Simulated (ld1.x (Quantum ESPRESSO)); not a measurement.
## Logarithmic derivatives: Si (Z = 14), ultrasoft

```json
{
  "Element": "Si",
  "Generator": "ld1.x (Quantum ESPRESSO) 7.5",
  "Type": "ultrasoft",
  "Functional": "PBE",
  "Relativity": "non-relativistic",
  "Frozen core": "[Ne]",
  "Valence charge": "4",
  "Reference configuration": "3s2 3p2",
  "Partial waves": "3s (bound): rcut 1.45, rcutus 1.80 bohr; 3s channel at 1.55 Ry: rcut 1.45, rcutus 1.80 bohr; 3p (bound): rcut 1.60, rcutus 1.85 bohr; 3p channel at 1.9 Ry: rcut 1.60, rcutus 1.85 bohr; 3d channel at 0.5 Ry: rcut 1.60, rcutus 2.15 bohr; 3d channel at 1.8 Ry: rcut 1.60, rcutus 2.15 bohr",
  "Local potential": "all-electron potential smoothed inside 1.65 bohr (lloc = -2)",
  "Core correction": "a·sin(br)/r model core, default radius (core density twice the valence density)",
  "Augmentation charge": "PSQ, radius 1.20 bohr"
}
```

The phase is arctan(r·u′/u) with u = r·R(r), unwrapped; energies in Ry, scanned from -3 to 5 Ry. A pole is an energy at which the radial function vanishes at the test radius. The pseudo phase is shifted by a multiple of π to meet the all-electron one at the reference energy, and phase errors are pseudo minus all-electron; the curves can meet again beyond the range given. Levels narrower than the energy grid can be missing from the lists of poles.

Task: For each channel, where are the poles, and over which energies does the pseudopotential scatter like the atom?

Result:

| channel | radius (bohr) | reference energy (Ry) | poles, all-electron | poles, pseudo | unbroken range about the reference energy with phases within 0.05 rad | phase error 1 Ry above the reference energy (rad) |
| --- | --- | --- | --- | --- | --- | --- |
| s | 2.35 | -0.79 | 0.71 | 0.71 | below 4.5 | -0.000 |
| p | 2.35 | -0.30 | 1.61 | 1.61 | below 4.8 | -0.000 |
| d | 2.35 | 0.50 | 2.54 | 2.54 | below 4.8 | +0.000 |

Phases in the p channel:

```tsv
E (Ry)	all-electron	pseudo
-3.00	1.284	1.283
-2.76	1.266	1.266
-2.52	1.246	1.246
-2.28	1.221	1.221
-2.04	1.191	1.190
-1.80	1.151	1.151
-1.56	1.098	1.098
-1.32	1.024	1.024
-1.08	0.914	0.914
-0.84	0.736	0.736
-0.60	0.428	0.428
-0.36	-0.072	-0.072
-0.12	-0.617	-0.617
0.12	-0.985	-0.985
0.36	-1.198	-1.198
0.60	-1.328	-1.328
0.84	-1.414	-1.414
1.08	-1.477	-1.477
1.32	-1.524	-1.524
1.56	-1.563	-1.563
1.80	-1.597	-1.597
2.04	-1.626	-1.626
2.28	-1.654	-1.654
2.52	-1.681	-1.682
2.76	-1.709	-1.709
3.00	-1.738	-1.739
3.24	-1.770	-1.771
3.48	-1.807	-1.809
3.72	-1.852	-1.854
3.96	-1.908	-1.912
4.20	-1.982	-1.990
4.44	-2.087	-2.102
4.68	-2.247	-2.278
4.92	-2.507	-2.573
```

Run time: the calculation behind this took 1.2 s of wall time on one thread (processor not recorded).
